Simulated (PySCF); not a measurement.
Ga(NMe3)F3, C3H9F3GaN.
Bonds: Ga1–N2, Ga1–F15, Ga1–F16, Ga1–F17, N2–C3, N2–C4, N2–C5. Hydrogens: H6, H7, H8 on C3; H9, H10, H11 on C4; H12, H13, H14 on C5.

Method: TDDFT PBE0/def2-SVPD, vertical, gas phase, core orbitals frozen in the response (PySCF). Isolated species at its PBE0-D3(BJ)/def2-SVP geometry, gas phase. Relativistic effects, spin–orbit coupling among them, are left out although an element past zinc is present.

Computed states:

```
state  E (eV)       f
   S1    7.80   0.026
   S2    8.47  0.0000
   S3    8.63   0.195
   S4    8.64   0.012
   S5    8.64  0.0054
   S6    8.75   0.067
   S7    8.75   0.068
   S8    9.29   0.043
   S9    9.40   0.014
  S10    9.40   0.014
  S11    9.48  0.0072
  S12    9.87  0.0000
  S13    9.93  0.0005
  S14    9.93  0.0003
```

Each state is given a Gaussian of 0.5 eV full width at half maximum, with ε(max) = 2.175×10⁸ f / Δν̃ (Δν̃ the width in cm⁻¹). The cross-section is σ = 3.8235×10⁻²¹ ε cm², given in Mb (10⁻¹⁸ cm²). The width is an assumption, not a result. The curve ends short of the highest state used, and states not computed would add to its high-energy end.

**Question.** What does the envelope look like, and where are its maxima?

**Answer.** 
```tsv
E (eV)	σ (Mb)
7.05	0.01
7.15	0.05
7.25	0.18
7.35	0.54
7.45	1.33
7.55	2.59
7.65	4.07
7.75	5.11
7.84	5.23
7.94	4.50
8.04	3.80
8.14	4.86
8.24	10.01
8.34	21.28
8.44	38.42
8.54	56.68
8.64	68.09
8.73	67.49
8.83	55.55
8.93	38.69
9.03	24.98
9.13	18.08
9.23	16.45
9.33	16.26
```

Maxima: 159 nm (7.81 eV), ε about 1400, made up of S1 (100%); 143 nm (8.68 eV), ε about 18000, made up of S3 (57%), S6 (19%) and S7 (19%) (ε in L mol⁻¹ cm⁻¹; maxima over ε = 5, shares over 10%).

**Question.** What would ε be at 8.68 eV, the highest of these maxima, with half the width (0.25 eV)?

**Answer.** About 32400 L mol⁻¹ cm⁻¹ against 18100, a factor of about 1.8; a lone state at its own centre would give exactly 2.

**Question.** Coming from long wavelengths, where does ε first pass 100 L mol⁻¹ cm⁻¹?

**Answer.** At about 169 nm (7.32 eV), 0.49 eV below S1.

Time: 66 s of wall time (with the writing of density and orbital grids); peak memory 1.2 GiB. Hardware: AMD EPYC 9R45, one thread, no GPU, shared host with 96 logical CPUs at a one-minute load of 91.
